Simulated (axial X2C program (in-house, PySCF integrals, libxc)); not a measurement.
# Spin–orbit effects down a group: molecules with Be (ions), CCSD(T)

All values come from calculations with an axial X2C code built on PySCF integrals, spin-free (one-electron X2C) or two-component (2c: spin–orbit coupling with atomic mean-field Coulomb and Gaunt terms, which also bring small scalar terms), in Dyall basis sets with cores contracted in-house; open shells are unrestricted.

Basis sets: At dyall-cv3z, Be dyall-cv3z, Br dyall-cv3z, Cl dyall-av3z, F dyall-av3z, I dyall-cv3z. Frozen shells (counts by l): BeF⁺ F 1s, Be 1s, 8 electrons correlated; BeCl⁺ Cl 2s1p, Be 1s, 8 electrons correlated; BeBr⁺ Br 3s2p1d, Be 1s, 8 electrons correlated; BeI⁺ I 4s3p2d, Be 1s, 8 electrons correlated; BeAt⁺ At 5s4p3d1f, Be 1s, 8 electrons correlated. Coupled cluster in natural virtuals with an MP2 remainder. Where the outer core of a metal is frozen, bonds come out longer and ionisation energies lower.

```tsv
molecule	spin-free state	Re (Å)	ωe (cm⁻¹)	De (eV)	2c state	Re 2c (Å)	ωe 2c (cm⁻¹)	De 2c (eV)
BeF⁺	M_S = 0, Λ = 0	1.322	1437.9	6.05	Ω = 0	1.323	1437.9	6.03
BeCl⁺	M_S = 0, Λ = 0	1.728	1007.8	4.46	Ω = 0	1.728	1007.5	4.42
BeBr⁺	M_S = 0, Λ = 0	1.871	864.6	3.99	Ω = 0	1.872	862.6	3.85
BeI⁺	?	?	?	?	?	?	?	?
BeAt⁺	M_S = 0, Λ = 0	2.168	685.5	3.35	Ω = 0	2.213	596.4	2.47
```

Q: Estimate the 2c Re and ωe of BeI⁺ as the mean of its neighbours in the table.

A: Re ≈ 2.042 Å, ωe ≈ 729.5 cm⁻¹. The CCSD(T) runs give the row below, so the estimate misses by -0.042 Å and -6.7 cm⁻¹.

| molecule | spin-free state | Re (Å) | ωe (cm⁻¹) | De (eV) | 2c state | Re 2c (Å) | ωe 2c (cm⁻¹) | De 2c (eV) |
| --- | --- | --- | --- | --- | --- | --- | --- | --- |
| BeI⁺ | M_S = 0, Λ = 0 | 2.080 | 747.2 | 3.53 | Ω = 0 | 2.084 | 736.2 | 3.26 |

Fragments in 2c: F + Be+, Cl + Be+, Br + Be+, I + Be+, At+ + Be. Each entry is the lowest single determinant of a limited PBE0 search at one distance. De goes to single-determinant-based atoms at the same level (for ions the charge split of lowest energy) and is withheld (n/a) where an atom does not fit its ground term or J level. Main or longest-lived isotopes.

Cost: 10 timed runs behind this (inputs of 2 atoms) took 10 to 26 s of wall time each (median 13 s), on one thread of Arm Neoverse V1 or Intel Xeon Platinum 8488C (Sapphire Rapids). The hosts were shared, so the times are rough.
